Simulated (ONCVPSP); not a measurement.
## PBE ONCV dataset for Sn (Z = 50), scalar-relativistic all-electron reference.

Input for ONCVPSP 4.0.1:

```
# ATOM AND REFERENCE CONFIGURATION
# atsym  z   nc   nv     iexc    psfile
  Sn 50.00    8    3        4      upf
#
#   n    l    f
    1    0    2.00
    2    0    2.00
    2    1    6.00
    3    0    2.00
    3    1    6.00
    3    2   10.00
    4    0    2.00
    4    1    6.00
    4    2   10.00
    5    0    2.00
    5    1    2.00
#
# PSEUDOPOTENTIAL AND OPTIMIZATION
# lmax
    2
#
#   l,   rc,      ep,       ncon, nbas, qcut
    0    1.45    0.00    4    9    3.60
    1    2.70    0.00    5    9    3.10
    2    1.45    0.00    4    9   12.80
#
# LOCAL POTENTIAL
# lloc, lpopt,  rc(5),   dvloc0
    0    5    1.45    0.00
#
# VANDERBILT-KLEINMAN-BYLANDER PROJECTORs
# l, nproj, debl
    0    0    3.30
    1    2    3.80
    2    2    3.20
#
# MODEL CORE CHARGE
# icmod, fcfact, rcfact
    4    0.65    0.00
#
# LOG DERIVATIVE ANALYSIS
# epsh1, epsh2, depsh
   -2.00    5.00    0.02
#
# OUTPUT GRID
# rlmax, drl
    6.00    0.01
#
# TEST CONFIGURATIONS
# ncnf
    4
# nvcnf
#   n    l    f
    3
    4    2   10.00
    5    0    2.00
    5    1    1.00
#
    3
    4    2   10.00
    5    0    2.00
    5    1    0.00
#
    3
    4    2   10.00
    5    0    1.00
    5    1    0.00
#
    3
    4    2    9.00
    5    0    2.00
    5    1    2.00
#
```

Command:

```bash
oncvpsp.x < Sn.dat > Sn.out
```

Resulting log (shortened: citation, most of the input echo, consistency checks and plot data are left out):

```
ONCVPSP  (Optimized Norm-Conservinng Vanderbilt PSeudopotential)
scalar-relativistic version 4.0.1

#   n    l    f        energy (Ha)
    1    0    2.00    -1.0662547E+03
    2    0    2.00    -1.6096598E+02
    2    1    6.00    -1.4449653E+02
    3    0    2.00    -3.1062333E+01
    3    1    6.00    -2.5680795E+01
    3    2   10.00    -1.7397997E+01
    4    0    2.00    -4.9218508E+00
    4    1    6.00    -3.2964217E+00
    4    2   10.00    -9.4956597E-01
    5    0    2.00    -3.8767815E-01
    5    1    2.00    -1.3576403E-01

Reference configufation results
  iterations    25
  all-electron total energy (Ha)   -6.17720227D+03

Begin loop to  construct optimized pseudo wave functions
and semi-local pseudopoentials for all angular momenta

Calculating optimized projector #   1

 for l=   0

    Fraction of norm inside rc  0.100874
    Optimizing pswf for qcut=   3.60 a_B^-1,  ecut=   6.50 Ha

optimize: ERROR ps0norm > uunorm, code will stop
```

The run stopped because the continuity conditions at rc already need more norm inside rc than the all-electron wave has, so norm conservation cannot be met.

The run took about 0.37 s on one core of a shared server CPU.
